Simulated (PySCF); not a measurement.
C₆H₁₂, SMILES CC(C)C1CC1.

The structure is a stationary point at B3LYP-D3(BJ)/def2-SVP. The values are those of a single conformer.

Two levels are set side by side: TDA-PBE/def2-SVPD (PySCF) and TDA-CAM-B3LYP/def2-SVPD (PySCF). Vertical, same geometry. The lowest singlet is HOMO→LUMO 99 % with PBE and HOMO→LUMO 68 %, HOMO→LUMO+2 18 % with the other functional; states are paired by order. Differences are taken from unrounded values.

| quantity | TDA-CAM-B3LYP |
|---|---|
| lowest singlet excitation (eV) | 7.82 |
| lowest triplet excitation (TDA) (eV) | 7.64 |

Problem. What does TDA-PBE give, and how far is it from TDA-CAM-B3LYP? (An estimate is asked for; the answer gives what the named calculation found.)

Solution. 
| quantity | TDA-PBE | TDA-PBE minus TDA-CAM-B3LYP |
|---|---|---|
| lowest singlet excitation (eV) | 6.75 | -1.06 |
| lowest triplet excitation (TDA) (eV) | 6.65 | -0.98 |

Functionals without exact exchange tend to place singlet excitations lower, as here. Differences between two approximate levels are no errors against the true value.

Rough cost on one machine, each run with all the roots and properties that it gave: TDA-CAM-B3LYP against TDA-PBE about 4 times.
